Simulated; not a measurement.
A set of 12 reactions (isomerisation), with CCSD(T)/CBS values in kJ/mol:

| reaction | ΔE |
| --- | --- |
| `CCC(N)=O` → `C=C(O)NC` | 121.9 |
| `C=NBC[SiH3]` → `C=C([SiH3])BN` | -56.3 |
| `CC1=CCCO1` → `C=CCC1CO1` | 120.2 |
| `C1C[SiH2]N1` → `NC1C[SiH2]1` | 124.5 |
| `C[SiH](N)O[SiH3]` → `NC([SiH3])[SiH2]O` | 277.5 |
| `C[SiH](C)CCl` → `CC([SiH3])CCl` | 83.7 |
| `C[SiH](N)O[SiH3]` → `C[SiH2]O[SiH2]N` | 0.7 |
| `C/C=C/CCl` → `C=CC(C)Cl` | -1.2 |
| `C=C[Se][GeH3]` → `[CH3][GeH2][CH]=[Se]` | 39.4 |
| `C=C(C)NC=N` → `C#CN(C)CN` | 156.7 |
| `C=C(O)CCl` → `ClCC1CO1` | 67.5 |
| `O[Si]1([SiH3])CC1` → `O[SiH2]/C=C/[SiH3]` | -36.4 |

Gas-phase electronic energies from the program, PBE0-D4/def2-TZVP geometries. CCSD(T)/CBS adds triple-zeta CCSD(T) − MP2 to the extrapolated MP2 energy (def2 sets, frozen cores). Double bonds are as drawn, so ΔE can hold a change between cis and trans. Functionals use def2-TZVPP. B3LYP here is the variant with VWN-RPA as its local correlation; programs differ in this. For Ge, Se outer-core shells are correlated without core-valence functions, which leaves a few kJ/mol of doubt a bond. Scalar relativity is left out up to krypton. Each species was taken in one conformer, which may not be the lowest.

Give the mean, mean absolute and largest difference (level minus CCSD(T)/CBS, kJ/mol) for: PBE-D4, r2SCAN-D4, PBE0-D4, B3LYP-D4, B2PLYP, PBE0, HF/def2-TZVPP, MP2/def2-TZVPP, SCS-MP2/def2-TZVPP, CCSD(T)/def2-TZVPP, HF/def2-QZVPP, MP2/def2-QZVPP, MP2/CBS(def2), CCSD/CBS(def2). (Estimate.)

Computed: 
```tsv
level	mean	mean absolute	largest
PBE-D4	3.3	11.2	28.6
r2SCAN-D4	5.9	8.0	19.7
PBE0-D4	4.6	9.4	27.6
B3LYP-D4	3.8	5.1	14.8
B2PLYP	2.5	3.5	8.8
PBE0	4.7	9.7	27.1
HF/def2-TZVPP	4.8	11.7	-35.5
MP2/def2-TZVPP	-0.2	3.1	-8.1
SCS-MP2/def2-TZVPP	-0.8	4.2	-8.1
CCSD(T)/def2-TZVPP	-0.4	1.5	-3.3
HF/def2-QZVPP	5.0	12.0	-36.1
MP2/def2-QZVPP	0.1	3.1	-7.9
MP2/CBS(def2)	0.2	3.2	-8.1
CCSD/CBS(def2)	0.8	1.8	5.0
```

The largest T1 diagnostic in the set is 0.014, for `C=NBC[SiH3]` (customary mark 0.02).

CCSD(T)/CBS is a level of theory with its own doubt, and the functionals carry their triple-zeta basis error, so these figures describe this set and don't rank the functionals.

Wall times of runs on species here (10 to 14 atoms): PBE-D4/def2-TZVPP single point (23 runs), 2 to 4.3 s each on 2 to 4 threads, plus one NVIDIA H100 GPU for one of the runs; CCSD(T)/def2-TZVPP single point (23 runs), 4.2 s to 18 min each on 2 to 4 threads, plus one NVIDIA H100 GPU for one of the runs. They ran on various AMD EPYC, Arm Neoverse and Intel Xeon processors (where recorded). Some hosts and some GPUs were shared, so the times are rough. The program was a development build.
